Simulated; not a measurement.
# Nudged elastic band run: CH7BrSSi

Input file:

```yaml
crystal:
  periodic: [false, false, false]
  atoms:
    - { symbol: Si, position_ang: [-0.862083, -0.468906, -0.076825] }
    - { symbol: S, position_ang: [0.911511, -1.706714, 0.18324] }
    - { symbol: H, position_ang: [-1.948093, -1.293089, -0.685626] }
    - { symbol: H, position_ang: [-1.312327, 0.003672, 1.264933] }
    - { symbol: C, position_ang: [-0.340849, 0.935947, -1.189483] }
    - { symbol: H, position_ang: [1.783618, 0.014847, 1.436125] }
    - { symbol: Br, position_ang: [2.069477, 1.265871, 2.111605] }
    - { symbol: H, position_ang: [0.4112, -2.437144, 1.204272] }
    - { symbol: H, position_ang: [-1.200908, 1.590588, -1.399954] }
    - { symbol: H, position_ang: [0.441444, 1.536687, -0.700372] }
    - { symbol: H, position_ang: [0.04701, 0.558241, -2.147816] }
basis:
  gaussian: { orbitals: def2-SVP }
hamiltonian:
  xc: pbe0
  dispersion: d4
neb:
  order_check: false
  images: 7
  f_tol: 0.03
  max_iterations: 60
  final_atoms:
    - { symbol: Si, position_ang: [-0.98039752, 0.5366781, 0.58907741] }
    - { symbol: S, position_ang: [1.93497125, -2.09244799, -0.18012877] }
    - { symbol: H, position_ang: [-1.36774957, -0.89870555, 0.69885729] }
    - { symbol: H, position_ang: [-2.1376057, 1.3893051, 0.98468025] }
    - { symbol: C, position_ang: [-0.32952762, 0.96877699, -1.10148857] }
    - { symbol: H, position_ang: [1.9634215, -1.19027341, 0.82652067] }
    - { symbol: Br, position_ang: [0.60856686, 0.90020791, 2.13749382] }
    - { symbol: H, position_ang: [0.9150981, -2.76703013, 0.39013951] }
    - { symbol: H, position_ang: [-1.13262194, 0.85600291, -1.84777902] }
    - { symbol: H, position_ang: [0.03118445, 2.00761498, -1.12988406] }
    - { symbol: H, position_ang: [0.49466019, 0.2898711, -1.36738953] }
  initial_path:
    images:
      - { positions_ang: [[-0.862083, -0.468906, -0.076825], [0.911511, -1.706714, 0.18324], [-1.948093, -1.293089, -0.685626], [-1.312327, 0.003672, 1.264933], [-0.340849, 0.935947, -1.189483], [1.783618, 0.014847, 1.436125], [2.069477, 1.265871, 2.111605], [0.4112, -2.437144, 1.204272], [-1.200908, 1.590588, -1.399954], [0.441444, 1.536687, -0.700372], [0.04701, 0.558241, -2.147816]] }
      - { positions_ang: [[-0.82592699, -0.38230692, -0.00969985], [0.94224842, -1.76454311, 0.20237012], [-1.85319224, -1.24530982, -0.64729159], [-1.33910764, -0.00693734, 1.3148912], [-0.3273176, 0.97585962, -1.1909251], [1.80895674, -0.14679243, 1.36089716], [1.83581486, 1.2278461, 2.01583951], [0.46163522, -2.4268892, 1.2611157], [-1.19620156, 1.60780698, -1.4097587], [0.45550866, 1.60364456, -0.76361309], [0.03758214, 0.55762156, -2.13372635]] }
      - { positions_ang: [[-0.78977099, -0.29570785, 0.05742531], [0.97298583, -1.82237221, 0.22150025], [-1.75829148, -1.19753064, -0.60895718], [-1.36588828, -0.01754668, 1.3648494], [-0.3137862, 1.01577223, -1.19236721], [1.83429548, -0.30843186, 1.28566931], [1.60215272, 1.18982121, 1.92007401], [0.51207044, -2.41663439, 1.31795939], [-1.19149512, 1.62502596, -1.41956341], [0.46957332, 1.67060213, -0.82685419], [0.02815428, 0.55700211, -2.11963669]] }
      - { positions_ang: [[-0.75361498, -0.20910877, 0.12455046], [1.00372325, -1.88020132, 0.24063037], [-1.66339071, -1.14975146, -0.57062276], [-1.39266892, -0.02815603, 1.4148076], [-0.30025479, 1.05568485, -1.19380931], [1.85963421, -0.47007129, 1.21044147], [1.36849058, 1.15179631, 1.82430852], [0.56250565, -2.40637959, 1.37480309], [-1.18678868, 1.64224494, -1.42936811], [0.48363798, 1.73755969, -0.89009528], [0.01872642, 0.55638267, -2.10554704]] }
      - { positions_ang: [[-0.71745897, -0.1225097, 0.19167561], [1.03446066, -1.93803043, 0.2597605], [-1.56848995, -1.10197227, -0.53228835], [-1.41944956, -0.03876537, 1.4647658], [-0.28672339, 1.09559746, -1.19525142], [1.88497295, -0.63171072, 1.13521363], [1.13482845, 1.11377141, 1.72854302], [0.61294087, -2.39612479, 1.43164679], [-1.18208225, 1.65946392, -1.43917281], [0.49770263, 1.80451725, -0.95333637], [0.00929856, 0.55576323, -2.09145739]] }
      - { positions_ang: [[-0.78319361, 0.04228725, 0.29102606], [1.25958831, -1.97663482, 0.14978818], [-1.51830486, -1.05115559, -0.22450194], [-1.5989886, 0.31825225, 1.34474441], [-0.29742445, 1.06389234, -1.17181071], [1.90458509, -0.77135139, 1.05804039], [1.00326305, 1.06038054, 1.83078072], [0.68848018, -2.48885112, 1.17126997], [-1.16971717, 1.45859867, -1.54132437], [0.38107309, 1.85529168, -0.9974733], [0.13063896, 0.48929019, -1.91044042]] }
      - { positions_ang: [[-0.84892824, 0.2070842, 0.39037651], [1.48471596, -2.01523921, 0.03981587], [-1.46811976, -1.00033891, 0.08328447], [-1.77852763, 0.67526987, 1.22472302], [-0.30812551, 1.03218722, -1.14836999], [1.92419722, -0.91099206, 0.98086715], [0.87169765, 1.00698966, 1.93301842], [0.76401949, -2.58157746, 0.91089315], [-1.15735209, 1.25773342, -1.64347592], [0.26444354, 1.90606611, -1.04161022], [0.25197937, 0.42281716, -1.72942346]] }
      - { positions_ang: [[-0.91466288, 0.37188115, 0.48972696], [1.7098436, -2.0538436, -0.07015645], [-1.41793467, -0.94952223, 0.39107088], [-1.95806667, 1.03228748, 1.10470164], [-0.31882656, 1.00048211, -1.12492928], [1.94380936, -1.05063274, 0.90369391], [0.74013226, 0.95359878, 2.03525612], [0.8395588, -2.6743038, 0.65051633], [-1.14498701, 1.05686816, -1.74562747], [0.147814, 1.95684055, -1.08574714], [0.37331978, 0.35634413, -1.54840649]] }
      - { positions_ang: [[-0.98039752, 0.5366781, 0.58907741], [1.93497125, -2.09244799, -0.18012877], [-1.36774957, -0.89870555, 0.69885729], [-2.1376057, 1.3893051, 0.98468025], [-0.32952762, 0.96877699, -1.10148857], [1.9634215, -1.19027341, 0.82652067], [0.60856686, 0.90020791, 2.13749382], [0.9150981, -2.76703013, 0.39013951], [-1.13262194, 0.85600291, -1.84777902], [0.03118445, 2.00761498, -1.12988406], [0.49466019, 0.2898711, -1.36738953]] }
```

Run as:

```bash
$ dft run input.yaml --threads 2 --pin off --max-ram 3072MiB --backend cpu --events-out ev --progress --plain --runs-dir out
```

Output, in part (warnings, iteration lines, the closing report on the highest movable image, with atoms numbered from 0):

```
NEB end point (image 0): max|allowed force component| = 1.245e-2 eV/Å (the criterion of neb.relax_end_points is 1.000e-2)
NEB end point (image 8): max|allowed force component| = 4.689e-3 eV/Å (the criterion of neb.relax_end_points is 1.000e-2)
NEB iter   1: max|band force component| = 4.125e0 eV/Å  barrier→ = 2.3210 eV  barrier← = 2.5844 eV  Δτ_max = 0.2000 Å  (222 SCF iters)
NEB iter   2: max|band force component| = 1.499e0 eV/Å  barrier→ = 1.3847 eV  barrier← = 1.6482 eV  Δτ_max = 0.2000 Å  (192 SCF iters)
NEB iter   3: max|band force component| = 2.273e0 eV/Å  barrier→ = 1.3261 eV  barrier← = 1.5896 eV  Δτ_max = 0.1000 Å  (192 SCF iters)
NEB iter   4: max|band force component| = 7.672e-1 eV/Å  barrier→ = 1.2180 eV  barrier← = 1.4815 eV  Δτ_max = 0.2000 Å  (183 SCF iters)
NEB iter   5: max|band force component| = 1.530e0 eV/Å  barrier→ = 1.1275 eV  barrier← = 1.3909 eV  Δτ_max = 0.0958 Å  (185 SCF iters)
NEB iter   6: max|band force component| = 7.446e-1 eV/Å  barrier→ = 1.1058 eV  barrier← = 1.3693 eV  Δτ_max = 0.0761 Å  (180 SCF iters)
NEB iter   7: max|band force component| = 4.586e-1 eV/Å  barrier→ = 1.0903 eV  barrier← = 1.3538 eV  CI = image 3  Δτ_max = 0.1000 Å  (170 SCF iters)
NEB iter   8: max|band force component| = 5.345e-1 eV/Å  barrier→ = 1.1462 eV  barrier← = 1.4097 eV  CI = image 3  Δτ_max = 0.0997 Å  (176 SCF iters)
NEB iter   9: max|band force component| = 7.346e-1 eV/Å  barrier→ = 1.2170 eV  barrier← = 1.4804 eV  CI = image 3  Δτ_max = 0.0927 Å  (181 SCF iters)
NEB iter  10: max|band force component| = 3.001e-1 eV/Å  barrier→ = 1.1895 eV  barrier← = 1.4529 eV  CI = image 3  Δτ_max = 0.0637 Å  (185 SCF iters)
NEB iter  11: max|band force component| = 1.379e-1 eV/Å  barrier→ = 1.1862 eV  barrier← = 1.4496 eV  CI = image 3  Δτ_max = 0.0303 Å  (174 SCF iters)
NEB iter  12: max|band force component| = 5.670e-2 eV/Å  barrier→ = 1.1829 eV  barrier← = 1.4463 eV  CI = image 3  Δτ_max = 0.0331 Å  (172 SCF iters)
NEB iter  13: max|band force component| = 6.744e-2 eV/Å  barrier→ = 1.1806 eV  barrier← = 1.4440 eV  CI = image 3  Δτ_max = 0.0167 Å  (175 SCF iters)
NEB iter  14: max|band force component| = 6.327e-2 eV/Å  barrier→ = 1.1790 eV  barrier← = 1.4425 eV  CI = image 3  Δτ_max = 0.0083 Å  (170 SCF iters)
NEB iter  15: max|band force component| = 5.513e-2 eV/Å  barrier→ = 1.1786 eV  barrier← = 1.4420 eV  CI = image 3  Δτ_max = 0.0083 Å  (151 SCF iters)
NEB iter  16: max|band force component| = 4.643e-2 eV/Å  barrier→ = 1.1782 eV  barrier← = 1.4416 eV  CI = image 3  Δτ_max = 0.0167 Å  (152 SCF iters)
NEB iter  17: max|band force component| = 3.128e-2 eV/Å  barrier→ = 1.1775 eV  barrier← = 1.4409 eV  CI = image 3  Δτ_max = 0.0332 Å  (168 SCF iters)
NEB iter  18: max|band force component| = 3.905e-2 eV/Å  barrier→ = 1.1763 eV  barrier← = 1.4397 eV  CI = image 3  Δτ_max = 0.0166 Å  (174 SCF iters)
NEB iter  19: max|band force component| = 3.784e-2 eV/Å  barrier→ = 1.1754 eV  barrier← = 1.4389 eV  CI = image 3  Δτ_max = 0.0167 Å  (162 SCF iters)
NEB iter  20: max|band force component| = 3.358e-2 eV/Å  barrier→ = 1.1747 eV  barrier← = 1.4382 eV  CI = image 3  Δτ_max = 0.0166 Å  (171 SCF iters)
NEB iter  21: max|band force component| = 3.079e-2 eV/Å  barrier→ = 1.1740 eV  barrier← = 1.4375 eV  CI = image 3  Δτ_max = 0.0167 Å  (155 SCF iters)
NEB iter  22: max|band force component| = 3.991e-2 eV/Å  barrier→ = 1.1734 eV  barrier← = 1.4369 eV  CI = image 3  Δτ_max = 0.0166 Å  (169 SCF iters)
NEB iter  23: max|band force component| = 3.624e-2 eV/Å  barrier→ = 1.1729 eV  barrier← = 1.4363 eV  CI = image 3  Δτ_max = 0.0167 Å  (157 SCF iters)
NEB iter  24: max|band force component| = 3.849e-2 eV/Å  barrier→ = 1.1724 eV  barrier← = 1.4359 eV  CI = image 3  Δτ_max = 0.0166 Å  (156 SCF iters)
NEB iter  25: max|band force component| = 3.987e-2 eV/Å  barrier→ = 1.1720 eV  barrier← = 1.4354 eV  CI = image 3  Δτ_max = 0.0166 Å  (162 SCF iters)
NEB iter  26: max|band force component| = 4.417e-2 eV/Å  barrier→ = 1.1716 eV  barrier← = 1.4350 eV  CI = image 3  Δτ_max = 0.0332 Å  (162 SCF iters)
NEB iter  27: max|band force component| = 4.420e-2 eV/Å  barrier→ = 1.1711 eV  barrier← = 1.4345 eV  CI = image 3  Δτ_max = 0.0332 Å  (174 SCF iters)
NEB iter  28: max|band force component| = 4.335e-2 eV/Å  barrier→ = 1.1707 eV  barrier← = 1.4341 eV  CI = image 3  Δτ_max = 0.0332 Å  (173 SCF iters)
NEB iter  29: max|band force component| = 3.187e-2 eV/Å  barrier→ = 1.1704 eV  barrier← = 1.4339 eV  CI = image 3  Δτ_max = 0.0323 Å  (172 SCF iters)
NEB iter  30: max|band force component| = 2.668e-2 eV/Å  barrier→ = 1.1702 eV  barrier← = 1.4337 eV  CI = image 3  Δτ_max = 0.0112 Å  (164 SCF iters)
NEB iter  31: max|band force component| = 2.661e-2 eV/Å  barrier→ = 1.1701 eV  barrier← = 1.4336 eV  CI = image 3  Δτ_max = 0.0000 Å  (198 SCF iters)
Total energy: -89878.93494764 eV, -3302.9899371955 hartree
Atom 0 at    -0.633462    -0.062283     0.229618 Å, force     0.009089    -0.003537    -0.004419 eV/Å
Atom 1 at     1.037174    -1.901368     0.271544 Å, force    -0.012621    -0.006679    -0.002728 eV/Å
Atom 2 at    -1.512141    -1.134958    -0.373315 Å, force     0.000073    -0.001011     0.001356 eV/Å
Atom 3 at    -1.412605     0.306336     1.442857 Å, force     0.002708     0.000654     0.004328 eV/Å
Atom 4 at    -0.340505     1.138417    -1.170287 Å, force    -0.017984    -0.011933    -0.011004 eV/Å
Atom 5 at     1.799172    -0.982397     1.019289 Å, force     0.007509     0.007508     0.004132 eV/Å
Atom 6 at     1.404161     1.002652     1.595101 Å, force     0.000101     0.003002     0.004228 eV/Å
Atom 7 at     0.484669    -2.471830     1.366191 Å, force    -0.000603    -0.002813    -0.000535 eV/Å
Atom 8 at    -1.245530     1.195432    -1.795926 Å, force     0.004136     0.005157    -0.001029 eV/Å
Atom 9 at    -0.068503     2.128862    -0.783178 Å, force     0.002637     0.004098     0.001003 eV/Å
Atom 10 at     0.487572     0.781137    -1.801795 Å, force     0.004955     0.005555     0.004669 eV/Å
Dipole moment:    -0.215620    -0.646329    -0.299428 e Å
```

It converged. The band force fell under the threshold earlier too, but the program's further tests of the path sent the band on. A vibrational analysis at the climbing image gives one clearly imaginary mode, 278i cm⁻¹: a first-order saddle point. The orbitals stay closed-shell, which can raise the energy where a bond breaks towards radicals; this wasn't checked here.

Final band (atoms are numbered from 1 in the order of the input):

```csv
image,path coordinate (Å),energy (eV),Si1–S2 (Å),H6–Br7 (Å),Si1–Br7 (Å)
0,0.00,0.00,2.18,1.45,4.05
1,0.80,0.05,2.18,1.46,3.83
2,1.60,0.47,2.25,1.55,3.20
3,2.40,1.17,2.48,2.10,2.67
4,3.13,0.72,3.04,2.30,2.37
5,3.86,0.02,3.57,2.48,2.27
6,4.59,-0.21,3.94,2.77,2.25
7,5.31,-0.25,3.94,2.85,2.25
8,6.04,-0.26,4.00,2.82,2.25
```

Run time: 8.5 min on 2 threads of Intel(R) Xeon(R) Platinum 8488C (Sapphire Rapids) (shared host), peak memory 0.32 GiB.
